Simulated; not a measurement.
Cost and result for the atomization energy of C₆H₁₀Cl₂Si (`C=CC[Si](Cl)(Cl)CC=C`) (19 atoms, 18 bonds).

Cartesian coordinates in Å:
```
C 0.100 -1.356 -2.291
C -0.802 -0.563 -1.728
C -1.607 -0.906 -0.523
Si -1.238 0.161 0.967
Cl -2.485 -0.458 2.483
Cl -1.703 2.107 0.511
C 0.513 0.088 1.615
C 1.533 0.596 0.653
C 2.109 1.788 0.723
H 0.662 -1.042 -3.162
H 0.304 -2.350 -1.904
H -0.974 0.424 -2.152
H -2.678 -0.780 -0.719
H -1.452 -1.949 -0.227
H 0.523 0.666 2.544
H 0.701 -0.958 1.882
H 1.783 -0.063 -0.174
H 2.829 2.110 -0.020
H 1.879 2.486 1.523
```

Charge 0, multiplicity 1. The structure was optimised at the PBE0-D4/def2-TZVP level. It is one conformer, not always the lowest. Program: an electronic-structure code. All runs use 6 threads of an AMD EPYC 7R13 on a shared host and a share of an NVIDIA H100 80 GB. Times are those of one run each, without the atoms' runs, and a repeat can differ threefold. Electronic energies, without spin–orbit coupling; frozen cores. CCSD(T)/CBS adds CCSD(T) − MP2 in def2-TZVPP to the MP2 limit, and its time is that of the two runs behind it. T1 = 0.010. B3LYP takes the VWN-RPA correlation (the form of Gaussian; ORCA's B3LYP/G).

CCSD(T)/CBS is a level of theory with its own doubt, some kJ/mol a heavy atom from the limit and from the frozen cores, so smaller differences don't rank the functionals.

```json
{"level": "PBE-D4/def2-TZVPP (with forces)", "functions": "452", "wall time": "3.9 s", "atomization (kJ/mol)": "7929.8", "difference from CCSD(T)/CBS": "180.6", "per bond": "10.0"}
{"level": "PBE0-D4/def2-TZVPP", "functions": "452", "wall time": "4.2 s", "atomization (kJ/mol)": "7826.7", "difference from CCSD(T)/CBS": "77.5", "per bond": "4.3"}
{"level": "r2SCAN-D4/def2-TZVPP (with forces)", "functions": "452", "wall time": "5.5 s", "atomization (kJ/mol)": "7792.1", "difference from CCSD(T)/CBS": "42.9", "per bond": "2.4"}
{"level": "B3LYP-D4/def2-TZVPP (with forces)", "functions": "452", "wall time": "6 s", "atomization (kJ/mol)": "7744.7", "difference from CCSD(T)/CBS": "-4.5", "per bond": "-0.2"}
{"level": "B2PLYP/def2-TZVPP", "functions": "452", "wall time": "6.5 s", "atomization (kJ/mol)": "7661.2", "difference from CCSD(T)/CBS": "-88.0", "per bond": "-4.9"}
{"level": "ωB97X-V/def2-TZVPP", "functions": "452", "wall time": "6.5 s", "atomization (kJ/mol)": "7764.9", "difference from CCSD(T)/CBS": "15.7", "per bond": "0.9"}
{"level": "MP2/def2-QZVPP", "functions": "852", "wall time": "6.5 s", "atomization (kJ/mol)": "7818.4", "difference from CCSD(T)/CBS": "69.2", "per bond": "3.8"}
{"level": "ωB97M-V/def2-TZVPP (with forces)", "functions": "452", "wall time": "12 s", "atomization (kJ/mol)": "7785.2", "difference from CCSD(T)/CBS": "36.0", "per bond": "2.0"}
{"level": "CCSD(T)/def2-TZVPP", "functions": "452", "wall time": "67 s", "atomization (kJ/mol)": "7562.0", "difference from CCSD(T)/CBS": "-187.2", "per bond": "-10.4"}
{"level": "CCSD(T)/CBS(def2)", "functions": "–", "wall time": "74 s", "atomization (kJ/mol)": "7749.2", "difference from CCSD(T)/CBS": "0.0", "per bond": "0.0"}
```

The D4 term adds +96.3 kJ/mol with B3LYP and +52.7 kJ/mol with PBE0; it sums over pairs of atoms, weighted by their polarisabilities, and B3LYP, whose exchange is more repulsive, gets the larger term. In def2-TZVPP, CCSD(T) changes the Hartree–Fock value by +1735.7 kJ/mol (the triples alone add +120.1 kJ/mol) and MP2 changes it by +1882.4 kJ/mol; breaking electron pairs costs correlation energy, which Hartree–Fock lacks. From PBE to PBE0 (25 % exact exchange), in def2-TZVPP and without D4, the atomization energy moves by −95.3 kJ/mol: exact exchange takes away binding that semilocal exchange gives to molecules.
